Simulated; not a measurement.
`[SiH3][SiH2]O[SiH2]S` + `C[NH][GeH3]` → `C[NH][GeH2][SiH3]` + `[SiH3]O[SiH2]S`  (formal exchange of groups at the Si–Si bond)

Program: an electronic-structure code. Geometries: PBE0-D4/def2-TZVP. ΔE: electronic, gas phase. CCSD(T)/CBS adds triple-zeta CCSD(T) − MP2 to the extrapolated MP2 energy (def2 sets, frozen cores). Functionals use def2-TZVPP. B3LYP here is the variant with VWN-RPA as its local correlation; programs differ in this. For Ge outer-core shells are correlated without core-valence functions, which leaves a few kJ/mol of doubt a bond. Scalar relativity is left out up to krypton. One conformer a species, not always the lowest.

| level | ΔE (eV) |
| --- | --- |
| PBE-D4 | -0.15 |
| r2SCAN-D4 | -0.18 |
| B3LYP-D4 | -0.18 |
| PBE | -0.17 |
| r2SCAN | -0.18 |
| PBE0 | -0.17 |
| B3LYP | -0.21 |
| SCS-MP2/def2-TZVPP | -0.23 |

Q: What does CCSD(T)/CBS give? (An estimate is asked.)

A: Computed: -0.20 eV. The listed levels differ from it by 0.05, 0.02, 0.02, 0.03, 0.02, 0.03, -0.01, -0.03 eV.

Largest T1 diagnostic among the species: 0.012.

CCSD(T)/CBS has its own doubt, a few kJ/mol and more with outer-core shells, so smaller differences from it don't rank the levels.

Wall times of runs on species here (10 to 13 atoms): PBE-D4/def2-TZVPP single point (4 runs), 1.1 to 4 s each; CCSD(T)/def2-TZVPP single point (4 runs), 78 s to 16 min each. They ran on 2 to 4 threads of various AMD EPYC, Arm Neoverse and Intel Xeon processors (where recorded). Some hosts were shared, so the times are rough. The program was a development build.
